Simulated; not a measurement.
Molecule: C$_{4}$H$_{10}$Be (charge 0, singlet). SMILES: C[CH2][Be][CH2]C

Atoms: Be1, C2, C3, H4, H5, H6, H7, H8, C9, C10, H11, H12, H13, H14, H15. Bonds: Be1-C2, Be1-C9, C2-C3, C2-H4, C2-H5, C3-H6, C3-H7, C3-H8, C9-C10, C9-H11, C9-H12, C10-H13, C10-H14, C10-H15.

Optimised bond lengths (Å) and angles (degrees) at several levels: r2SCAN/def2-TZVP with the program; PBE0/def2-TZVP with the program; wB97X-V/def2-TZVP with the program.

```tsv
coordinate	r2SCAN/def2-TZVP	PBE0/def2-TZVP	wB97X-V/def2-TZVP
Be1-C2	(withheld)	1.691	1.696
C2-C3	(withheld)	1.534	1.542
C2-H4	1.100	1.099	1.100
C3-H6	1.095	1.095	1.095
C2-Be1-C9	180.0	180.0	180.0
Be1-C2-C3	(withheld)	116.3	115.9
```

Question: Some entries are withheld; supply them.

Answer: 
- Be1-C2, r2SCAN/def2-TZVP: 1.690
- C2-C3, r2SCAN/def2-TZVP: 1.541
- Be1-C2-C3, r2SCAN/def2-TZVP: 116.0
